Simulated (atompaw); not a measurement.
PBE PAW (atompaw) dataset for scandium (Sc), non-relativistic all-electron reference.

* Element: Sc (Z = 21)
* Generator: atompaw 4.2.0.5
* Type: PAW
* Functional: PBE
* Relativity: non-relativistic
* Frozen core: [Ne]
* Valence charge: 11
* Reference configuration: 3s2 3p6 3d1 4s2 4p0
* Partial waves: 3s (bound): rc 1.35 bohr; 4s (bound): rc 0.40 bohr; 3p (bound): rc 1.40 bohr; 4p (bound, empty): rc 2.40 bohr; 3d (bound): rc 2.40 bohr; 3d channel at 1.2 Ry: rc 2.15 bohr
* Local potential: troulliermartins scheme with l = 3 at 0.5 Ry, radius 2.35 bohr
* Core correction: smooth core density matched at 2.20 bohr
* Augmentation charge: sinc compensation charge, radius 1.95 bohr; PAW radius 2.40 bohr; waves and projectors: custom polynom2 7 10 vanderbiltortho

All-electron outer shells of the reference configuration (PBE, non-relativistic, ld1.x):

```tsv
shell	level (eV)	outermost node (bohr)	outermost maximum (bohr)
2p	-387.72	–	0.23
3s	-54.43	0.43	0.93
3p	-33.61	0.39	0.97
4s	-4.15	1.33	3.14
3d	-3.37	–	1.10
4p	-1.48	1.50	4.03
```

Task: Is a potential produced?

Result: No. atompaw 4.2.0.5 stopped with "atompaw: The overlap operator has at least one negative eigenvalue!": the overlap operator built from these waves and projectors is not positive definite.

Cost: the atompaw run behind this lasted 1.3 s of wall time on one thread (processor not recorded).
